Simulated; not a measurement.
# Nudged elastic band run: CH3ClI, charge -1

Input file:

```yaml
crystal:
  periodic: [false, false, false]
  atoms:
    - { symbol: I, position_ang: [-2.372253, -0.07884, 0.872612] }
    - { symbol: C, position_ang: [-0.167748, -0.005522, 0.061654] }
    - { symbol: Cl, position_ang: [2.344665, 0.077637, -0.86234] }
    - { symbol: H, position_ang: [0.112199, -1.054565, 0.008349] }
    - { symbol: H, position_ang: [-0.273372, 0.490286, -0.899973] }
    - { symbol: H, position_ang: [0.356509, 0.571004, 0.819598] }
total_charge: -1
basis:
  gaussian: { orbitals: def2-SVP }
hamiltonian:
  xc: pbe0
  dispersion: d4
neb:
  order_check: false
  images: 9
  f_tol: 0.03
  max_iterations: 53
  final_atoms:
    - { symbol: I, position_ang: [-2.89679498, -0.0961049, 1.06367972] }
    - { symbol: C, position_ang: [0.44508943, 0.01475963, -0.16324095] }
    - { symbol: Cl, position_ang: [2.139531, 0.07106795, -0.788177] }
    - { symbol: H, position_ang: [0.14996655, -1.02763858, -0.00591454] }
    - { symbol: H, position_ang: [-0.22697308, 0.47952078, -0.89177506] }
    - { symbol: H, position_ang: [0.38918109, 0.55839512, 0.78532783] }
  initial_path:
    images:
      - { positions_ang: [[-2.372253, -0.07884, 0.872612], [-0.167748, -0.005522, 0.061654], [2.344665, 0.077637, -0.86234], [0.112199, -1.054565, 0.008349], [-0.273372, 0.490286, -0.899973], [0.356509, 0.571004, 0.819598]] }
      - { positions_ang: [[-2.38940831, -0.0796153, 0.87635269], [-0.12308002, -0.0039784, 0.04623725], [2.31696508, 0.07635651, -0.85444811], [0.1126276, -1.05611332, 0.00973424], [-0.27436751, 0.49138612, -0.89991208], [0.35726316, 0.57196439, 0.82193602]] }
      - { positions_ang: [[-2.40656363, -0.08039061, 0.88009338], [-0.07841203, -0.0024348, 0.0308205], [2.28926515, 0.07507602, -0.84655622], [0.11305621, -1.05766164, 0.01111948], [-0.27536302, 0.49248624, -0.89985117], [0.35801732, 0.57292478, 0.82427404]] }
      - { positions_ang: [[-2.42371894, -0.08116591, 0.88383407], [-0.03374405, -0.00089119, 0.01540374], [2.26156523, 0.07379552, -0.83866434], [0.11348481, -1.05920996, 0.01250472], [-0.27635853, 0.49358636, -0.89979025], [0.35877148, 0.57388518, 0.82661206]] }
      - { positions_ang: [[-2.44087426, -0.08194122, 0.88757476], [0.01092393, 0.00065241, -1.301e-05], [2.2338653, 0.07251503, -0.83077245], [0.11391342, -1.06075828, 0.01388995], [-0.27735403, 0.49468648, -0.89972933], [0.35952564, 0.57484557, 0.82895008]] }
      - { positions_ang: [[-2.45802957, -0.08271652, 0.89131545], [0.05559191, 0.00219601, -0.01542976], [2.20616538, 0.07123454, -0.82288056], [0.11434202, -1.0623066, 0.01527519], [-0.27834954, 0.49578661, -0.89966842], [0.3602798, 0.57580596, 0.8312881]] }
      - { positions_ang: [[-2.54578265, -0.0853942, 0.9257883], [0.13349142, 0.00470874, -0.044992], [2.1928385, 0.07120122, -0.81593985], [0.12146693, -1.05537299, 0.01103725], [-0.26807425, 0.49253344, -0.89808974], [0.36606006, 0.57232379, 0.82209604]] }
      - { positions_ang: [[-2.63353574, -0.08807187, 0.96026116], [0.21139092, 0.00722146, -0.07455424], [2.17951163, 0.0711679, -0.80899913], [0.12859183, -1.04843939, 0.0067993], [-0.25779896, 0.48928027, -0.89651107], [0.37184031, 0.56884162, 0.81290399]] }
      - { positions_ang: [[-2.72128882, -0.09074955, 0.99473401], [0.28929043, 0.00973418, -0.10411648], [2.16618475, 0.07113458, -0.80205842], [0.13571674, -1.04150579, 0.00256135], [-0.24752367, 0.48602711, -0.8949324], [0.37762057, 0.56535945, 0.80371193]] }
      - { positions_ang: [[-2.8090419, -0.09342722, 1.02920687], [0.36718993, 0.01224691, -0.13367871], [2.15285787, 0.07110126, -0.79511771], [0.14284164, -1.03457218, -0.0016766], [-0.23724838, 0.48277394, -0.89335373], [0.38340083, 0.56187728, 0.79451988]] }
      - { positions_ang: [[-2.89679498, -0.0961049, 1.06367972], [0.44508943, 0.01475963, -0.16324095], [2.139531, 0.07106795, -0.788177], [0.14996655, -1.02763858, -0.00591454], [-0.22697308, 0.47952078, -0.89177506], [0.38918109, 0.55839512, 0.78532783]] }
```

Run as:

```bash
$ dft run input.yaml --threads 1 --pin off --max-ram 2048MiB --backend cpu --events-out ev --progress --plain --runs-dir out
```

Output, in part (warnings, iteration lines, the closing report on the highest movable image, with atoms numbered from 0):

```
NEB end point (image 0): max|allowed force component| = 6.266e-3 eV/Å (the criterion of neb.relax_end_points is 1.000e-2)
NEB end point (image 10): max|allowed force component| = 9.639e-3 eV/Å (the criterion of neb.relax_end_points is 1.000e-2)
NEB iter   1: max|band force component| = 1.328e0 eV/Å  barrier→ = 0.0024 eV  barrier← = 0.8775 eV  Δτ_max = 0.1389 Å  (273 SCF iters)
NEB iter   2: max|band force component| = 1.429e0 eV/Å  barrier→ = 0.0031 eV  barrier← = 0.8782 eV  Δτ_max = 0.0717 Å  (265 SCF iters)
NEB iter   3: max|band force component| = 1.443e0 eV/Å  barrier→ = 0.0021 eV  barrier← = 0.8772 eV  Δτ_max = 0.1336 Å  (263 SCF iters)
NEB iter   4: max|band force component| = 1.016e0 eV/Å  barrier→ = 0.0000 eV  barrier← = 0.8751 eV  Δτ_max = 0.0546 Å  (261 SCF iters)
NEB iter   5: max|band force component| = 2.825e-1 eV/Å  barrier→ = -0.0034 eV  barrier← = 0.8717 eV  CI = image 1  Δτ_max = 0.0428 Å  (256 SCF iters)
NEB iter   6: max|band force component| = 1.408e-1 eV/Å  barrier→ = 0.0001 eV  barrier← = 0.8752 eV  CI = image 1  Δτ_max = 0.0166 Å  (254 SCF iters)
NEB iter   7: max|band force component| = 6.226e-2 eV/Å  barrier→ = 0.0000 eV  barrier← = 0.8751 eV  CI = image 1  Δτ_max = 0.0040 Å  (206 SCF iters)
NEB iter   8: max|band force component| = 2.428e-2 eV/Å  barrier→ = -0.0000 eV  barrier← = 0.8751 eV  CI = image 1  Δτ_max = 0.0000 Å  (425 SCF iters)
Total energy: -21701.22635993 eV, -797.5053591078 hartree
Atom 0 at    -2.382468    -0.080215     0.875053 Å, force    -0.001961     0.000565     0.000386 eV/Å
Atom 1 at    -0.135459    -0.004136     0.050082 Å, force     0.003591     0.001128     0.003829 eV/Å
Atom 2 at     2.321195     0.076350    -0.854603 Å, force    -0.003256     0.000495     0.002033 eV/Å
Atom 3 at     0.113243    -1.060131     0.008888 Å, force     0.001719    -0.011206    -0.000695 eV/Å
Atom 4 at    -0.274022     0.493481    -0.904820 Å, force    -0.003799     0.005189    -0.010354 eV/Å
Atom 5 at     0.357511     0.574650     0.825300 Å, force     0.003706     0.003829     0.004800 eV/Å
Dipole moment:    -1.576588    -0.052113     0.580206 e Å
```

It converged. The highest image is an end point: on this band no image between the ends rises above it. The orbitals stay closed-shell, which can raise the energy where a bond breaks towards radicals; this wasn't checked here. Limits of this set-up: an anion without diffuse functions, the dipole of an ion depends on the origin.

Final band (atoms are numbered from 1 in the order of the input):

| image | path coordinate (Å) | energy (kJ/mol) | I1–C2 (Å) | C2–Cl3 (Å) |
| --- | --- | --- | --- | --- |
| 0 | 0.00 | 0.0 | 2.35 | 2.68 |
| 1 | 0.04 | 0.0 | 2.39 | 2.62 |
| 2 | 0.16 | -1.5 | 2.52 | 2.48 |
| 3 | 0.27 | -8.7 | 2.65 | 2.34 |
| 4 | 0.38 | -23.5 | 2.78 | 2.20 |
| 5 | 0.49 | -44.1 | 2.91 | 2.07 |
| 6 | 0.60 | -64.7 | 3.04 | 1.93 |
| 7 | 0.71 | -76.9 | 3.18 | 1.84 |
| 8 | 0.82 | -81.6 | 3.32 | 1.82 |
| 9 | 0.93 | -83.8 | 3.44 | 1.81 |
| 10 | 1.04 | -84.4 | 3.56 | 1.81 |

Time of the run: 2.8 min on 1 thread of Intel(R) Xeon(R) Platinum 8488C (Sapphire Rapids), with other jobs on the host, peak memory 0.25 GiB.
